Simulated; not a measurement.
Consider the cleavage of the Si–Si bond: `COB[SiH2][SiH3]` + `O=CO` → `O=CO[SiH3]` + `COB[SiH3]`.

Gas-phase electronic energies from the program, PBE0-D4/def2-TZVP geometries. CCSD(T)/CBS adds triple-zeta CCSD(T) − MP2 to the extrapolated MP2 energy (def2 sets, frozen cores). This one scheme is used for every species. One conformer a species, not always the lowest.

| level | ΔE (kcal/mol) |
| --- | --- |
| HF/def2-QZVPP | -22.8 |
| SCS-MP2/def2-QZVPP | -19.8 |

(1) What does CCSD(T)/CBS give? (Estimate.)

Largest T1 diagnostic among the species: 0.016.

Results:

(1) The program gave: -17.0 kcal/mol. The listed levels differ from it by -5.8, -2.8 kcal/mol.

From PBE to PBE0 (25 % exact exchange), in def2-TZVPP and without D4, ΔE moves by −1.5 kcal/mol. In def2-TZVPP, CCSD(T) changes the Hartree–Fock value by +5.3 kcal/mol (the triples alone add +0.7 kcal/mol) and MP2 changes it by +3.9 kcal/mol.

CCSD(T)/CBS has its own doubt, a few kJ/mol and more with outer-core shells, so smaller differences from it don't rank the levels.

Wall times of runs on species here (5 to 14 atoms): PBE0-D4/def2-TZVPP single point (4 runs), 1.6 to 4.1 s each on 2 to 4 threads; CCSD(T)/def2-QZVPP single point, 8 min on 2 threads. They ran on various AMD EPYC, Arm Neoverse and Intel Xeon processors. The hosts were shared, and the program was a development build.
